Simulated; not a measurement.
All-electron atom: the caesium ion Cs+ in [Xe] (the NIST ground configuration).

All-electron calculation, non-relativistic Kohn-Sham, exchange-only PBE, spin-polarised, spherical densities, point nucleus; relativity is left out, which matters for an element this heavy. Program: a radial shooting solver on a logarithmic mesh with Libxc functionals.

Energy parts (eV):
| part | energy |
|---|---|
| total | -205526.86 |
| kinetic | 205526.86 |
| electron-nucleus | -487078.34 |
| Hartree | 81007.16 |
| exchange | -4982.54 |

Orbitals (lengths in bohr, moments of r in powers of bohr; r(max) is where P^2 peaks):
[
 {"orbital": "1s", "occ.": "2", "eigenvalue (eV)": "-34237.72", "r(max)": "0.01830", "<r>": "0.02763", "<r^2>": "0.001021"},
 {"orbital": "2s", "occ.": "2", "eigenvalue (eV)": "-5232.268", "r(max)": "0.1009", "<r>": "0.1187", "<r^2>": "0.01653"},
 {"orbital": "2p", "occ.": "6", "eigenvalue (eV)": "-4930.860", "r(max)": "0.07882", "<r>": "0.1010", "<r^2>": "0.01238"},
 {"orbital": "3s", "occ.": "2", "eigenvalue (eV)": "-1089.227", "r(max)": "0.2861", "<r>": "0.3133", "<r^2>": "0.1119"},
 {"orbital": "3p", "occ.": "6", "eigenvalue (eV)": "-961.0095", "r(max)": "0.2727", "<r>": "0.3034", "<r^2>": "0.1065"},
 {"orbital": "3d", "occ.": "10", "eigenvalue (eV)": "-722.4501", "r(max)": "0.2212", "<r>": "0.2740", "<r^2>": "0.08853"},
 {"orbital": "4s", "occ.": "2", "eigenvalue (eV)": "-207.1833", "r(max)": "0.6701", "<r>": "0.7247", "<r^2>": "0.5924"},
 {"orbital": "4p", "occ.": "6", "eigenvalue (eV)": "-161.0262", "r(max)": "0.6849", "<r>": "0.7523", "<r^2>": "0.6435"},
 {"orbital": "4d", "occ.": "10", "eigenvalue (eV)": "-81.2601", "r(max)": "0.7185", "<r>": "0.8319", "<r^2>": "0.8050"},
 {"orbital": "5s", "occ.": "2", "eigenvalue (eV)": "-28.7007", "r(max)": "1.610", "<r>": "1.815", "<r^2>": "3.715"},
 {"orbital": "5p", "occ.": "6", "eigenvalue (eV)": "-17.5611", "r(max)": "1.801", "<r>": "2.108", "<r^2>": "5.069"}
]

The highest occupied level is 5p at -17.561 eV. Summed over all electrons, <r^2> = 52.80 bohr^2, which gives a Langevin (diamagnetic) susceptibility term of -41.8 x 10^-6 cm^3/mol.

The run behind this took 0.31 s on one thread (processor not recorded).
